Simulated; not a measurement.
System: BHCl, charge 0, doublet. BHCl (SMILES [BH]Cl, doublet).
B3LYP-D3(BJ)/def2-TZVP minimum from the program:
```xyz
3

B     -1.1616     0.4363     0.0257
Cl     0.4653    -0.1115    -0.0041
H     -2.1022    -0.2864    -0.0582
```
Charge 0, spin multiplicity 2.

Atomisation energy term by term, kcal/mol (programs: the program). UHF or UKS for unpaired electrons; spin-orbit terms are left out. Correlated methods leave the cores frozen. Rows without X2C or -DK are non-relativistic. CBS(X,Y): correlation extrapolated as X^-3, Hartree-Fock from the larger set (Q,5: extrapolated as (X+1)exp(-9√X)). A bracket is a step between two methods taken in the basis named. 'core' is core correlation in cc-pwCVTZ (1s frozen past Ne), 'X2C' scalar relativity in cc-pVTZ-DK, both at CCSD(T). For partners of very few electrons the exact lower level stands in for a higher one.

```tsv
term	basis	kcal/mol
Hartree-Fock	CBS(cc-pV(Q+d)Z,cc-pV(5+d)Z)	151.99
CCSD correlation	CBS(cc-pV(Q+d)Z,cc-pV(5+d)Z)	32.85
(T)	CBS(cc-pV(Q+d)Z,cc-pV(5+d)Z)	3.62
CCSDT(Q) - CCSD(T)	cc-pV(Q+d)Z	0.12
CCSDTQ - CCSDT(Q)	cc-pV(D+d)Z	-0.03
core correlation	cc-pwCVTZ	1.04
scalar relativity	X2C, cc-pVTZ-DK	-0.27
minus zero-point energy	B3LYP-D3(BJ)/def2-TZVP, harmonic	-6.26
sum: D0		183.1
```

The step beyond CCSD(T) by other levels: CCSDTQ in cc-pV(D+d)Z 0.25; CCSDT(Q) in cc-pV(D+d)Z 0.27; CCSDT(Q) in cc-pV(T+d)Z 0.16 kcal/mol.
